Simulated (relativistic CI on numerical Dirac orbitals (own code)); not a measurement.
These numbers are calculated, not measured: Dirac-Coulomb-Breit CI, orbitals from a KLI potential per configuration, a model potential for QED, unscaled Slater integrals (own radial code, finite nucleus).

Configuration list: 1s2, 1s 2s, 1s 2p, 1s 3s, 1s 3p, 1s 3d, 1s 4s, 1s 4p, 1s 4d, 1s 4f, 1s 5s, 1s 5p, 1s 5d, 1s 5f, 1s 5g, 1s 6s, 1s 6p, 1s 6d, 2s2. Levels of other configurations are missing.

At this charge energies of transitions that change n are usually good to better than 1 %, and those within a shell (Δn = 0) to a few per cent.

Outline of the computed level scheme of Ra LXXXVII. Lowest level of each configuration: 1s2 1S_0 at 0 eV; 1s 2s 3S_1 at 86715 eV; 1s 2p 3P°_1 at 86857 eV; 1s 3s 3S_1 at 103899 eV; 1s 3p 3P°_1 at 103936 eV; 1s 3d 3D_2 at 104996 eV; 1s 4s 3S_1 at 109739 eV; 1s 4p 3P°_1 at 109754 eV; 1s 4d 3D_2 at 110196 eV.

Some strong electric-dipole decays among the lowest 27 levels: 1s 2p 1P°_1 → 1s2 1S_0 (4.3e+16 s⁻¹); 1s 2p 3P°_1 → 1s2 1S_0 (2.5e+16 s⁻¹); 1s 3p 1P°_1 → 1s2 1S_0 (1.2e+16 s⁻¹); 1s 3p 3P°_1 → 1s2 1S_0 (5.8e+15 s⁻¹); 1s 4p 1P°_1 → 1s2 1S_0 (5.1e+15 s⁻¹); 1s 3d 3D_2 → 1s 2p 3P°_1 (3.7e+15 s⁻¹); 1s 3d 3D_3 → 1s 2p 3P°_2 (3.6e+15 s⁻¹); 1s 3d 1D_2 → 1s 2p 1P°_1 (3.3e+15 s⁻¹).

LS names give the leading component of a level, which can be under half, so a name can repeat, a term be missing and a line seem to break the LS rules.

Timing: a run of the calculation behind this took 2.4 s (wall time) on one thread (processor not recorded).
